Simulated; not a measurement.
Reaction (isomerisation): `C=C1N[SiH]1N` → `C/N=C1\N[SiH2]1`

Isolated molecules relaxed with PBE0-D4/def2-TZVP; ΔE leaves out vibrations. CBS: MP2 limit from def2 TZ/QZ plus the TZ coupled-cluster correction, frozen cores. DFT in def2-TZVPP. One conformer a species, not always the lowest.

```csv
level,ΔE (kJ/mol),difference from CCSD(T)/CBS
PBE0-D4,118.5,-10.2
ωB97X-V,117.7,-11.0
ωB97M-V,126.7,-2.0
PBE0,118.2,-10.5
HF/def2-TZVPP,128.5,-0.2
MP2/def2-TZVPP,125.7,-3.0
SCS-MP2/def2-TZVPP,120.8,-7.9
HF/def2-QZVPP,129.9,1.2
MP2/def2-QZVPP,130.7,2.0
HF/CBS(def2),130.0,1.3
CCSD(T)/CBS,128.7,0
```

Largest T1 diagnostic among the species: 0.014.

From PBE to PBE0 (25 % exact exchange), in def2-TZVPP and without D4, ΔE moves by +9.4 kJ/mol.

CCSD(T)/CBS has its own doubt, a few kJ/mol and more with outer-core shells, so smaller differences from it don't rank the levels.

Wall times of runs on species here (11 atoms): PBE0-D4/def2-TZVPP single point (2 runs), 2.6 to 3 s each; PBE0-D4/def2-TZVP vibrational analysis, 2.4 min. They ran on 4 threads of Arm Neoverse V2. The hosts were shared, and the program was a development build.
